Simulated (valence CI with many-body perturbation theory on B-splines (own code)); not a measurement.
Hyperfine factors and g values of Db100+

Calculated by relativistic CI+MBPT: three valence electrons over a frozen Dirac-Fock core [He], a basis of 11 s, 11 p, 9 d, 7 f, 5 g, 2 h, 1 i functions for each j, with the one-electron correlation potential Σ1 (screened to all orders), the two-electron term Σ2, the three-electron term Σ3, Breit, model QED; selected single and double excitations, second order for the rest (own B-spline code, finite nucleus).

The last digits are not significant, and no measured levels were compared; by estimate large intervals hold to a few tenths of a per cent, small ones and those within an open d or f shell to about a per cent.

A/g_I is the dipole constant over the nuclear g factor μ/I (μ in nuclear magnetons, uniformly magnetised nucleus), B/Q the quadrupole constant per barn. Both hold the static response of the core; the bare values leave it out. Large factors of s and p1/2 electrons are usually good to 5 to 10 %; those of open d and f shells near neutrality can be off by tens of per cent, and small factors of p3/2, d and f electrons come from cancelling terms and can be off by a factor of two or in sign, in half-filled shells by more. B is blank for J = 1/2, where it vanishes, and for nearly pure S terms. Energies count from the lowest level.

Levels are named by their leading jj configuration (3d3/2^4 stands for four electrons in 3d with j = 3/2), which in mixed levels can hold well under half, so a name can repeat and another be missing. Letters in brackets count levels of one name in rising energy.

```csv
Level,E (eV),g,A/g_I (MHz),A/g_I bare,B/Q (MHz/b),B/Q bare
(2s^2 2p1/2) J=1/2,0,0.547,6.24e+07,6.22e+07,,
(2s 2p1/2^2) J=1/2,503,1.907,1.63e+08,1.61e+08,,
(2s^2 2p3/2) J=3/2,8024,1.257,2740000,2790000,5920000,5920000
(2s 2p1/2 2p3/2) J=3/2 [a],8368,1.569,3.45e+07,3.42e+07,4590000,4600000
(2s 2p1/2 2p3/2) J=5/2,8407,1.244,4.68e+07,4.65e+07,5570000,5580000
(2s 2p1/2 2p3/2) J=3/2 [b],8542,0.934,279000,508000,2730000,2730000
(2s 2p1/2 2p3/2) J=1/2,8546,1.274,-7.08e+07,-7.01e+07,,
(2p1/2^2 2p3/2) J=3/2,9050,1.261,2580000,2710000,5800000,5810000
(2s 2p3/2^2) J=5/2,16417,1.379,3.50e+07,3.48e+07,320000,321000
(2s 2p3/2^2) J=1/2,16602,1.876,1.64e+08,1.63e+08,,
(2s 2p3/2^2) J=3/2,16604,1.131,-2.96e+07,-2.92e+07,-261000,-261000
(2p1/2 2p3/2^2) J=3/2,16983,1.399,-9430000,-9240000,129000,129000
(2p1/2 2p3/2^2) J=5/2,16997,1.115,1.46e+07,1.47e+07,-11300,-11400
(2p1/2 2p3/2^2) J=1/2,17102,0.547,6.28e+07,6.26e+07,,
(2p3/2^3) J=3/2,25098,1.254,2630000,2750000,-5970000,-5980000
(2s^2 3s) J=1/2,25683,1.953,4.83e+07,4.79e+07,,
(2s^2 3p1/2) J=1/2,25836,0.625,1.94e+07,1.94e+07,,
(2s 2p1/2 3s) J=1/2 [a],26008,2.341,9.88e+07,9.78e+07,,
(2s 2p1/2 3s) J=3/2,26040,1.466,9.16e+07,9.09e+07,-209000,-209000
(2s 2p1/2 3s) J=1/2 [b],26107,0.581,8.40e+07,8.36e+07,,
(2s 2p1/2 3p1/2) J=1/2 [a],26133,0.203,-3470000,-3110000,,
(2s 2p1/2 3p1/2) J=3/2,26163,1.020,8.21e+07,8.16e+07,-199000,-199000
(2s 2p1/2 3p1/2) J=1/2 [b],26266,1.837,1.67e+08,1.65e+08,,
(2p1/2^2 3s) J=1/2,26590,1.956,4.76e+07,4.72e+07,,
(2p1/2^2 3p1/2) J=1/2,26701,0.616,1.97e+07,1.97e+07,,
(2s^2 3p3/2) J=3/2,28208,1.300,865000,887000,1970000,1970000
(2s^2 3d3/2) J=3/2,28292,0.766,549000,549000,388000,390000
(2s 2p1/2 3p3/2) J=3/2 [a],28531,1.377,7050000,7000000,1940000,1940000
(2s 2p1/2 3p3/2) J=5/2,28566,1.268,4.58e+07,4.55e+07,1750000,1750000
(2s 2p1/2 3p3/2) J=3/2 [b],28578,1.200,2.47e+07,2.46e+07,571000,572000
(2s 2p1/2 3p3/2) J=1/2,28582,1.351,-7.42e+07,-7.36e+07,,
(2s 2p1/2 3d3/2) J=3/2 [a],28601,0.584,-1.13e+07,-1.12e+07,369000,371000
(2s 2p1/2 3d3/2) J=5/2,28637,0.951,4.57e+07,4.54e+07,187000,188000
(2s 2p1/2 3d3/2) J=3/2 [b],28657,1.073,4.24e+07,4.20e+07,242000,243000
(2s 2p1/2 3d3/2) J=1/2,28664,0.460,-7.49e+07,-7.43e+07,,
(2s^2 3d5/2) J=5/2,28818,1.169,276000,275000,387000,389000
(2p1/2^2 3p3/2) J=3/2,29091,1.292,-897000,-852000,1880000,1880000
(2s 2p1/2 3d5/2) J=5/2 [a],29132,1.280,9240000,9120000,374000,376000
(2p1/2^2 3d3/2) J=3/2,29159,0.765,480000,479000,367000,369000
(2s 2p1/2 3d5/2) J=7/2,29167,1.184,3.26e+07,3.24e+07,162000,163000
```

Timing: the calculation behind this took 1.7 min (wall time) on one thread of Arm Neoverse V1. The host was shared with other jobs, which can slow a run.
